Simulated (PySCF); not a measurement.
**Levels of Ra⁺ from EOM-EA-GCCSD**

Reference: closed-shell Ra²⁺, [Rn]; one electron is added. Calculated with PySCF 2.14, two-component X2C-1e with screened spin-orbit coupling, dyall-v3z with one added diffuse shell each of s, p, d, f type (34s30p20d14f, 322 functions); frozen [Kr] 4d10 4f14; the 238 highest virtual spinors dropped; of the others 98 kept and the rest restored at second order. No Breit or QED terms. Binding energies in eV.

```json
{"level": "7s1/2", "Koopmans": "9.407", "second order": "10.225", "EOM-CCSD": "10.121", "NIST": "10.147"}
{"level": "7p1/2", "Koopmans": "7.053", "second order": "7.508", "EOM-CCSD": "7.469", "NIST": "7.500"}
{"level": "7p3/2", "Koopmans": "6.557", "second order": "6.899", "EOM-CCSD": "6.868", "NIST": "6.898"}
{"level": "8s1/2", "Koopmans": "4.569", "second order": "4.790", "EOM-CCSD": "4.754", "NIST": "4.766"}
{"level": "8p1/2", "Koopmans": "3.726", "second order": "3.873", "EOM-CCSD": "3.856", "NIST": "3.873"}
{"level": "8p3/2", "Koopmans": "3.532", "second order": "3.649", "EOM-CCSD": "3.635", "NIST": "3.651"}
{"level": "5f7/2", "Koopmans": "3.290", "second order": "3.531", "EOM-CCSD": "3.531", "NIST": "4.038"}
```

Electric-dipole lines between these computed levels:

```tsv
lower	upper	ΔE (eV)	vacuum wavelength (nm)
7s1/2	7p1/2	2.652	467.4
7s1/2	7p3/2	3.253	381.1
7s1/2	8p1/2	6.265	197.9
7s1/2	8p3/2	6.487	191.1
7p1/2	8s1/2	2.715	456.7
7p3/2	8s1/2	2.114	586.4
8s1/2	8p1/2	0.898	1381
8s1/2	8p3/2	1.119	1108
```

Only part of the computed levels is shown.

Gaps of this size point to the basis (34s30p20d14f), which has few functions of high l to correlate and polarise the inner shells.

The highest levels are limited by the diffuse functions of the basis.

Timing: the PySCF run behind this took 71 s of wall time on 8 threads of Intel Xeon Platinum 8259CL. The host was shared with other jobs. Work shared with other runs, such as the integrals, isn't counted.
